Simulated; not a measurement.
Program: an electronic-structure code.

The input (input.yaml):

```yaml
crystal:
  lattice:
    - [0.0, 5.66, 5.66]
    - [5.66, 0.0, 5.66]
    - [5.66, 5.66, 0.0]
  atoms:
    - { symbol: Ge, position: [-0.05836243, -0.02725645, -0.06216422] }
    - { symbol: Ge, position: [0.03001785, 0.15972463, 0.10137288] }
    - { symbol: Ge, position: [-0.01062827, -0.0358433, 0.48591888] }
    - { symbol: Ge, position: [0.22555126, 0.03086253, 0.55592586] }
    - { symbol: Ge, position: [0.0318469, 0.51758102, -0.02829456] }
    - { symbol: Ge, position: [0.0646604, 0.60345718, 0.20226123] }
    - { symbol: Ge, position: [-0.01320875, 0.39909778, 0.55196113] }
    - { symbol: Ge, position: [0.1910706, 0.58787428, 0.57514377] }
    - { symbol: Ge, position: [0.39945251, 0.00293925, 0.09464649] }
    - { symbol: Ge, position: [0.58957559, 0.1619637, 0.12353618] }
    - { symbol: Ge, position: [0.60993748, 0.02074641, 0.49673252] }
    - { symbol: Ge, position: [0.66553934, 0.19445902, 0.68947819] }
    - { symbol: Ge, position: [0.44460789, 0.53171214, 0.03031886] }
    - { symbol: Ge, position: [0.62625806, 0.63514808, 0.10411473] }
    - { symbol: Ge, position: [0.55997313, 0.57426366, 0.42945333] }
    - { symbol: Ge, position: [0.6368648, 0.65664783, 0.65110576] }
    - { symbol: Li, position: [0.26359069, 0.19372276, 0.7518893] }
basis:
  ecutwfc: 420.0
kpoints:
  mp_grid: { grid: [2, 2, 2] }
hamiltonian:
  xc: pbe
  dispersion: d3bj
scf:
  occupations: { method: fermi_dirac, width: 0.05 }
  lower_state_search: "off"
  max_iter: 76
md:
  timestep: 10
  n_steps: 25
  ensemble: nve
  temperature: 2100.0
  initial_velocities: maxwell_boltzmann
  seed: 505504
  masses: [{ species: Ge, mass: 0.0 }]
```

Command:

```bash
$ dft run input.yaml --threads 2 --pin off --max-ram 5120MiB --backend cpu --events-out ev --progress --plain --runs-dir out
```

Q: Does this input run?

A: The program refused the input.

```
Error: invalid value for `md.masses[].mass`: must be finite and > 0; got 0 u
```

Time and hardware: the PBE-D3(BJ) dynamics run behind this (17 atoms in its input) lasted 0.02 s of wall time on 2 threads of Arm Neoverse V2. The host was shared with other jobs. The program was a development build.
